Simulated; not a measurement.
Consider the formal exchange of groups at the Al–N bond: `C[NH][Al]([F])[Br]` + `C#CC` → `[F][AlH][Br]` + `CC#CNC`.

Computed with an electronic-structure code on PBE0-D4/def2-TZVP structures; ΔE is electronic, products minus reactants. CCSD(T)/CBS is the MP2 limit (def2-TZVPP, def2-QZVPP) plus CCSD(T) − MP2 in def2-TZVPP, frozen cores. This one scheme is used for every species. DFT in def2-TZVPP. For Br outer-core shells are correlated without core-valence functions, which leaves a few kJ/mol of doubt a bond. Scalar relativity is left out up to krypton. One conformer a species, not always the lowest.

`C[NH][Al]([F])[Br]`:

Cartesian coordinates in Å:
```
C 0.068 0.217 -1.329
N -0.134 0.512 0.077
Al 0.010 -0.575 1.439
F 0.422 -2.144 1.182
Br -0.359 0.138 3.528
H -0.837 0.395 -1.920
H 0.338 -0.833 -1.454
H 0.877 0.816 -1.762
H -0.387 1.474 0.240
```

`C#CC`:

Cartesian coordinates in Å:
```
C -1.547 -0.650 -0.275
C -0.455 -0.191 -0.081
C 0.864 0.363 0.154
H -2.515 -1.056 -0.448
H 1.559 -0.413 0.482
H 1.265 0.813 -0.757
H 0.830 1.135 0.926
```

`[F][AlH][Br]`:

Z-matrix (Å, degrees):
```
Al
F 1 1.641
Br 1 2.237 2 117.7
H 1 1.563 2 119.7 3 -180.0
```

`CC#CNC`:

Cartesian coordinates in Å:
```
C -0.757 -2.470 -0.103
C -0.432 -1.067 -0.281
C -0.173 0.099 -0.437
N 0.072 1.414 -0.570
C 0.726 2.091 0.535
H -0.303 -3.081 -0.888
H -0.376 -2.837 0.854
H -1.837 -2.649 -0.122
H 0.436 1.669 -1.476
H 0.782 3.158 0.315
H 1.737 1.713 0.736
H 0.126 1.960 1.437
```

| level | ΔE (kcal/mol) |
| --- | --- |
| r2SCAN | 32.9 |
| PBE0 | 30.2 |
| MP2/def2-TZVPP | 35.7 |
| CCSD/CBS(def2) | 35.7 |

Q: What does CCSD(T)/CBS give? (An estimate is asked.)

A: The calculation gave: +35.6 kcal/mol. The listed levels differ from it by -2.7, -5.4, 0.1, 0.1 kcal/mol.

Largest T1 diagnostic among the species: 0.011.

From PBE to PBE0 (25 % exact exchange), in def2-TZVPP and without D4, ΔE moves by +1.0 kcal/mol. In def2-TZVPP, CCSD(T) changes the Hartree–Fock value by +1.6 kcal/mol (the triples alone add −0.1 kcal/mol) and MP2 changes it by +2.0 kcal/mol.

CCSD(T)/CBS has its own doubt, a few kJ/mol and more with outer-core shells, so smaller differences from it don't rank the levels.

Wall-clock times of runs on species here (4 to 12 atoms): PBE0-D4/def2-TZVPP single point (4 runs), 0.6 to 2.8 s each; PBE0-D4/def2-TZVP relaxation (4 runs), 4.5 to 42 s each; MP2/def2-QZVPP single point (3 runs), 2.8 to 21 s each; PBE0-D4/def2-TZVP vibrational analysis (3 runs), 14 s to 3 min each; CCSD(T)/def2-TZVPP single point (4 runs), 5 s to 2.4 min each. They ran on 2 to 4 threads of various AMD EPYC and Arm Neoverse processors (where recorded). Some hosts were shared, and the program was a development build.
